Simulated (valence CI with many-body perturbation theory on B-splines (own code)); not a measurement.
# E1 transitions of No⁸⁸⁺

Method: configuration interaction combined with many-body perturbation theory (CI+MBPT): four valence electrons over a frozen Dirac-Fock core [Ne], a basis of 11 s, 11 p, 9 d, 7 f, 5 g, 2 h, 1 i functions for each j, with the one-electron correlation potential Σ1 (screened to all orders), the two-electron term Σ2, the three-electron term Σ3, Breit, model QED; selected single and double excitations, second order for the rest (own B-spline code, finite nucleus).

The last digits are not significant, and no measured levels were compared; by estimate large intervals hold to a few tenths of a per cent, small ones and those within an open d or f shell to about a per cent.

Lines 201 to 250 of 275 in falling wavelength, among levels below 348.94 Ry, chosen from the strongest by gf and those to the six lowest levels. Wavelengths and rates use the calculated energies. Electric multipoles are in the length gauge, E1 and E2 with the static RPA response of the core. Weak lines are less certain than strong ones. Lines between different terms over intervals too small for the method are left out, as are lines whose strength nearly cancels. The highest levels of a list are the least certain.

Levels are named by their leading jj configuration (3d3/2^4 stands for four electrons in 3d with j = 3/2), which in mixed levels can hold well under half, so a name can repeat and another be missing. Letters in brackets count levels of one name in rising energy.

| λ vac (nm) | Upper | Lower | A (s⁻¹) | S (a.u.) with core polarisation | S without |
| --- | --- | --- | --- | --- | --- |
| 0.5683 | (3s^2 3p3/2 3d3/2) J=2 | (3s^2 3p1/2 3p3/2) J=1 | 2.99e+13 | 1.35e-02 | 1.37e-02 |
| 0.5682 | (3s^2 3p1/2 3d3/2) J=1 | (3s^2 3p1/2^2) J=0 | 1.10e+14 | 2.99e-02 | 3.02e-02 |
| 0.5679 | (3s 3p1/2 3d3/2^2) J=1 [b] | (3s 3p1/2^2 3d3/2) J=1 | 7.02e+13 | 1.90e-02 | 1.93e-02 |
| 0.5679 | (3s^2 3d3/2 3d5/2) J=1 | (3s^2 3p1/2 3d5/2) J=2 | 9.03e+13 | 2.45e-02 | 2.48e-02 |
| 0.5665 | (3s 3p1/2 3d3/2^2) J=2 [b] | (3s 3p1/2^2 3d3/2) J=1 | 1.98e+13 | 8.90e-03 | 9.01e-03 |
| 0.5645 | (3s 3p1/2 3p3/2 3d3/2) J=2 [e] | (3s 3p1/2^2 3p3/2) J=2 | 2.84e+13 | 1.26e-02 | 1.27e-02 |
| 0.5626 | (3s 3p1/2 3p3/2 3d3/2) J=1 [d] | (3s 3p1/2^2 3p3/2) J=2 | 7.19e+11 | 1.90e-04 | 1.92e-04 |
| 0.5591 | (3s 3p1/2 3p3/2 3d3/2) J=2 [f] | (3s^2 3p1/2 3d3/2) J=2 | 4.16e+13 | 1.80e-02 | 1.82e-02 |
| 0.5576 | (3s 3p1/2 3p3/2 3d3/2) J=2 [f] | (3s 3p1/2^2 3p3/2) J=1 | 1.03e+10 | 4.39e-06 | 4.38e-06 |
| 0.5497 | (3s 3p1/2 3p3/2 3d3/2) J=2 [f] | (3s 3p1/2^2 3p3/2) J=2 | 1.43e+12 | 5.85e-04 | 5.91e-04 |
| 0.5483 | (3s^2 3d3/2^2) J=0 [b] | (3s 3p1/2^2 3p3/2) J=1 | 9.33e+11 | 7.59e-05 | 7.67e-05 |
| 0.5119 | (3s 3p1/2 3p3/2 3d5/2) J=2 [a] | (3s^2 3p1/2 3d3/2) J=2 | 6.93e+09 | 2.29e-06 | 2.32e-06 |
| 0.5106 | (3s 3p1/2 3p3/2 3d5/2) J=2 [a] | (3s 3p1/2^2 3p3/2) J=1 | 7.37e+10 | 2.42e-05 | 2.45e-05 |
| 0.5091 | (3s 3p1/2 3p3/2 3d5/2) J=3 [a] | (3s^2 3p1/2 3d3/2) J=2 | 4.60e+09 | 2.10e-06 | 2.12e-06 |
| 0.5058 | (3s 3p1/2 3p3/2 3d5/2) J=3 [b] | (3s^2 3p1/2 3d3/2) J=2 | 1.45e+09 | 6.47e-07 | 6.54e-07 |
| 0.5049 | (3s 3p1/2 3p3/2 3d5/2) J=1 [a] | (3s^2 3p1/2 3d3/2) J=2 | 9.96e+10 | 1.90e-05 | 1.92e-05 |
| 0.5040 | (3s 3p1/2 3p3/2 3d5/2) J=2 [a] | (3s 3p1/2^2 3p3/2) J=2 | 3.96e+11 | 1.25e-04 | 1.27e-04 |
| 0.5036 | (3s 3p1/2 3p3/2 3d5/2) J=1 [a] | (3s 3p1/2^2 3p3/2) J=1 | 4.91e+11 | 9.29e-05 | 9.40e-05 |
| 0.5032 | (3s 3p1/2 3p3/2 3d5/2) J=2 [b] | (3s^2 3p1/2 3d3/2) J=2 | 4.55e+11 | 1.43e-04 | 1.45e-04 |
| 0.5020 | (3s 3p1/2 3p3/2 3d5/2) J=2 [b] | (3s 3p1/2^2 3p3/2) J=1 | 2.67e+11 | 8.32e-05 | 8.42e-05 |
| 0.5016 | (3s 3p1/2 3p3/2 3d5/2) J=3 [c] | (3s^2 3p1/2 3d3/2) J=2 | 2.70e+10 | 1.18e-05 | 1.19e-05 |
| 0.5013 | (3s 3p1/2 3p3/2 3d5/2) J=3 [a] | (3s 3p1/2^2 3p3/2) J=2 | 1.76e+11 | 7.65e-05 | 7.75e-05 |
| 0.5001 | (3s 3p1/2 3p3/2 3d5/2) J=1 [b] | (3s^2 3p1/2 3d3/2) J=2 | 2.33e+09 | 4.32e-07 | 4.38e-07 |
| 0.4992 | (3s^2 3p3/2 3d5/2) J=2 | (3s^2 3p1/2 3p3/2) J=2 | 1.85e+11 | 5.68e-05 | 5.75e-05 |
| 0.4989 | (3s 3p1/2 3p3/2 3d5/2) J=1 [b] | (3s 3p1/2^2 3p3/2) J=1 | 1.09e+11 | 2.00e-05 | 2.02e-05 |
| 0.4981 | (3s 3p1/2 3p3/2 3d5/2) J=3 [b] | (3s 3p1/2^2 3p3/2) J=2 | 4.55e+09 | 1.94e-06 | 1.97e-06 |
| 0.4972 | (3s 3p1/2 3p3/2 3d5/2) J=1 [a] | (3s 3p1/2^2 3p3/2) J=2 | 9.18e+09 | 1.67e-06 | 1.69e-06 |
| 0.4968 | (3s^2 3p3/2 3d5/2) J=2 | (3s^2 3p1/2 3p3/2) J=1 | 3.90e+09 | 1.18e-06 | 1.19e-06 |
| 0.4966 | (3s 3p1/2 3p3/2 3d5/2) J=2 [c] | (3s^2 3p1/2 3d3/2) J=2 | 1.72e+10 | 5.20e-06 | 5.25e-06 |
| 0.4962 | (3s 3p1/2 3p3/2 3d5/2) J=3 [d] | (3s^2 3p1/2 3d3/2) J=2 | 6.18e+07 | 2.61e-08 | 2.59e-08 |
| 0.4961 | (3s 3p1/2 3p3/2 3d5/2) J=1 [c] | (3s^2 3p1/2 3d3/2) J=2 | 2.45e+10 | 4.43e-06 | 4.47e-06 |
| 0.4956 | (3s 3p1/2 3p3/2 3d5/2) J=2 [b] | (3s 3p1/2^2 3p3/2) J=2 | 4.42e+11 | 1.33e-04 | 1.34e-04 |
| 0.4954 | (3s 3p1/2 3p3/2 3d5/2) J=2 [c] | (3s 3p1/2^2 3p3/2) J=1 | 1.60e+11 | 4.80e-05 | 4.86e-05 |
| 0.4949 | (3s 3p1/2 3p3/2 3d5/2) J=1 [c] | (3s 3p1/2^2 3p3/2) J=1 | 3.95e+10 | 7.09e-06 | 7.18e-06 |
| 0.4942 | (3s 3p1/2 3p3/2 3d5/2) J=0 | (3s 3p1/2^2 3p3/2) J=1 | 1.79e+12 | 1.06e-04 | 1.08e-04 |
| 0.4940 | (3s 3p1/2 3p3/2 3d5/2) J=3 [c] | (3s 3p1/2^2 3p3/2) J=2 | 6.43e+11 | 2.68e-04 | 2.71e-04 |
| 0.4937 | (3s^2 3p3/2 3d5/2) J=3 | (3s^2 3p1/2 3p3/2) J=2 | 4.57e+09 | 1.90e-06 | 1.91e-06 |
| 0.4928 | (3s 3p1/2 3p3/2 3d5/2) J=2 [d] | (3s^2 3p1/2 3d3/2) J=2 | 8.63e+09 | 2.55e-06 | 2.58e-06 |
| 0.4926 | (3s 3p1/2 3p3/2 3d5/2) J=1 [b] | (3s 3p1/2^2 3p3/2) J=2 | 2.87e+11 | 5.08e-05 | 5.14e-05 |
| 0.4916 | (3s 3p1/2 3p3/2 3d5/2) J=2 [d] | (3s 3p1/2^2 3p3/2) J=1 | 1.47e+11 | 4.32e-05 | 4.37e-05 |
| 0.4903 | (3s^2 3p3/2 3d5/2) J=1 | (3s^2 3p1/2 3p3/2) J=2 | 2.78e+11 | 4.85e-05 | 4.90e-05 |
| 0.4892 | (3s 3p1/2 3p3/2 3d5/2) J=2 [c] | (3s 3p1/2^2 3p3/2) J=2 | 5.70e+10 | 1.65e-05 | 1.67e-05 |
| 0.4888 | (3s 3p1/2 3p3/2 3d5/2) J=3 [d] | (3s 3p1/2^2 3p3/2) J=2 | 9.13e+09 | 3.68e-06 | 3.72e-06 |
| 0.4887 | (3s 3p1/2 3p3/2 3d5/2) J=1 [c] | (3s 3p1/2^2 3p3/2) J=2 | 1.28e+10 | 2.21e-06 | 2.22e-06 |
| 0.4879 | (3s^2 3p3/2 3d5/2) J=1 | (3s^2 3p1/2 3p3/2) J=1 | 1.57e+10 | 2.71e-06 | 2.74e-06 |
| 0.4861 | (3s^2 3d3/2 3d5/2) J=3 | (3s^2 3p1/2 3d3/2) J=2 | 9.44e+06 | 3.75e-09 | 4.07e-09 |
| 0.4854 | (3s 3p1/2 3p3/2 3d5/2) J=2 [d] | (3s 3p1/2^2 3p3/2) J=2 | 2.62e+11 | 7.41e-05 | 7.49e-05 |
| 0.4837 | (3s^2 3d3/2 3d5/2) J=2 | (3s^2 3p1/2 3d3/2) J=2 | 4.36e+10 | 1.22e-05 | 1.23e-05 |
| 0.4825 | (3s^2 3d3/2 3d5/2) J=2 | (3s 3p1/2^2 3p3/2) J=1 | 2.48e+10 | 6.88e-06 | 6.96e-06 |
| 0.4825 | (3s^2 3d3/2 3d5/2) J=1 | (3s^2 3p1/2 3d3/2) J=2 | 9.05e+09 | 1.50e-06 | 1.52e-06 |

Time and hardware: the run behind this took 3.2 min of wall time on one thread of Intel Xeon Platinum 8488C (Sapphire Rapids). The host was shared with other jobs, which can slow a run.
